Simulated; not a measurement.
Coupled-cluster diagnostics for the cluster Co₂Si₅.

Geometry of the singlet (PBE-D4/def2-SVP):

```xyz
7

Co    0.705   -1.181    0.375
Co   -1.289    0.052    0.608
Si   -0.375    1.913   -0.185
Si    1.826    0.551   -0.443
Si   -1.203   -1.855   -0.480
Si   -0.226   -0.060   -1.607
Si    0.561    0.580    1.731
```

Correlated methods freeze 35 core orbitals; core or outer-core shells of Co are correlated, in sets that lack core-valence functions. At PBE0-D4/def2-TZVP a quintet of charge 0 lies 1.19 eV below the restricted singlet, each at its own geometry. The structure comes from a short search, and lower isomers may exist.

(1) Estimate the CCSD(T) correlation energy, the shares of MP2 and (T), T1 and the reference's ⟨S²⟩ for: charge 0, singlet, own geometry in def2-SVP; and the rough time on 4 threads of Arm Neoverse V2 on a shared host.

## Answers

(1) 
```tsv
state	basis	correlation (eV)	MP2 share (%)	(T) share (%)	T1	⟨S²⟩ (pure)	wall time	remarks
charge 0, singlet, own geometry	def2-SVP	-53.255	75.8	22.5	0.229	0.00 (0.00)	4.4 min	flagged by the program, large T1 (0.229), restricted SCF unstable
```
Customary marks for T1 are 0.02 (closed shells), 0.045 (open shells) and about 0.05 (3d metals). T1 exceeds 0.02 in 1 of 1 rows and 0.045 in 1; the higher it lies, the less the single-reference result can be trusted.
